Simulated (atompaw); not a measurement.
Scattering properties, PAW (atompaw) potential for lawrencium

```json
{
  "Element": "lawrencium (Lr)",
  "Generator": "atompaw 4.2.0.5",
  "Type": "PAW",
  "Functional": "LDA (PW92)",
  "Relativity": "scalar-relativistic",
  "Frozen core": "[Xe] 4f14 5d10",
  "Valence charge": "25",
  "Reference configuration": "5f14 6s2 6p6 6d0 7s0 7p0 (charge +3)",
  "Partial waves": "6s (bound): rc 1.80 bohr; 7s (bound, empty): rc 1.80 bohr; 6p (bound): rc 2.05 bohr; 7p (bound, empty): rc 2.85 bohr; 6d (bound, empty): rc 2.80 bohr; 6d channel at -1.3 Ry: rc 2.80 bohr; 5f (bound): rc 1.50 bohr; 5f channel at 2.2 Ry: rc 1.50 bohr",
  "Local potential": "bessel scheme, radius 2.60 bohr",
  "Core correction": "smooth core density matched at 1.95 bohr",
  "Augmentation charge": "besselshape compensation charge, radius 2.45 bohr; PAW radius 2.85 bohr; waves and projectors: custom rrkj gramschmidtortho"
}
```

The phase is arctan(r·u′/u) with u = r·R(r), unwrapped; energies in Ry, scanned from -9 to 5 Ry. A pole is an energy at which the radial function vanishes at the test radius. The pseudo phase is shifted by a multiple of π to meet the all-electron one at the reference energy, and phase errors are pseudo minus all-electron; the curves can meet again beyond the range given. Levels narrower than the energy grid can be missing from the lists of poles.

```
channel  radius (bohr)  reference energy (Ry)  poles, all-electron  poles, pseudo  unbroken range about the reference energy with phases within 0.05 rad  phase error 1 Ry above the reference energy (rad)
      s           2.85                  -1.89          -7.13, 0.00   -7.13, -0.00                                                              below 2.9                                             -0.000
      p           2.85                  -1.27          -3.98, 2.16    -3.98, 1.83                                                              below 3.0                                             -0.017
      d           2.85                  -1.76                -1.05          -1.05                                                              below 1.0                                             +0.000
      f           2.85                  -2.78          -2.75, 2.14    -2.75, 2.14                                                             below -0.4                                             +0.005
```

Phases in the s channel:

| E (Ry) | all-electron | pseudo |
| --- | --- | --- |
| -9.00 | 1.430 | 1.430 |
| -8.76 | 1.427 | 1.427 |
| -8.52 | 1.424 | 1.424 |
| -8.28 | 1.420 | 1.420 |
| -8.04 | 1.416 | 1.416 |
| -7.80 | 1.411 | 1.411 |
| -7.56 | 1.402 | 1.402 |
| -7.32 | 1.380 | 1.380 |
| -7.08 | -1.688 | -1.688 |
| -6.84 | -1.727 | -1.727 |
| -6.60 | -1.738 | -1.738 |
| -6.36 | -1.746 | -1.746 |
| -6.12 | -1.753 | -1.753 |
| -5.88 | -1.761 | -1.761 |
| -5.64 | -1.769 | -1.769 |
| -5.40 | -1.778 | -1.778 |
| -5.16 | -1.788 | -1.788 |
| -4.92 | -1.800 | -1.800 |
| -4.68 | -1.813 | -1.813 |
| -4.44 | -1.828 | -1.828 |
| -4.20 | -1.847 | -1.847 |
| -3.96 | -1.870 | -1.870 |
| -3.72 | -1.899 | -1.899 |
| -3.48 | -1.937 | -1.937 |
| -3.24 | -1.988 | -1.988 |
| -3.00 | -2.063 | -2.063 |
| -2.76 | -2.180 | -2.180 |
| -2.52 | -2.384 | -2.385 |
| -2.28 | -2.772 | -2.772 |
| -2.04 | -3.400 | -3.400 |
| -1.80 | -3.950 | -3.950 |
| -1.56 | -4.253 | -4.253 |
| -1.32 | -4.417 | -4.417 |
| -1.08 | -4.516 | -4.516 |
| -0.84 | -4.583 | -4.583 |
| -0.60 | -4.631 | -4.631 |
| -0.36 | -4.668 | -4.669 |
| -0.12 | -4.699 | -4.699 |
| 0.12 | -4.725 | -4.725 |
| 0.36 | -4.748 | -4.749 |
| 0.60 | -4.769 | -4.771 |
| 0.84 | -4.790 | -4.792 |
| 1.08 | -4.811 | -4.813 |
| 1.32 | -4.833 | -4.835 |
| 1.56 | -4.856 | -4.860 |
| 1.80 | -4.882 | -4.888 |
| 2.04 | -4.913 | -4.921 |
| 2.28 | -4.950 | -4.963 |
| 2.52 | -4.999 | -5.018 |
| 2.76 | -5.065 | -5.096 |
| 3.00 | -5.162 | -5.219 |
| 3.24 | -5.318 | -5.435 |
| 3.48 | -5.597 | -5.848 |
| 3.72 | -6.098 | -6.502 |
| 3.96 | -6.714 | -7.037 |
| 4.20 | -7.130 | -7.322 |
| 4.44 | -7.356 | -7.476 |
| 4.68 | -7.486 | -7.569 |
| 4.92 | -7.568 | -7.632 |

Timing: the atompaw run behind this took 19 s of wall time on one thread (processor not recorded).
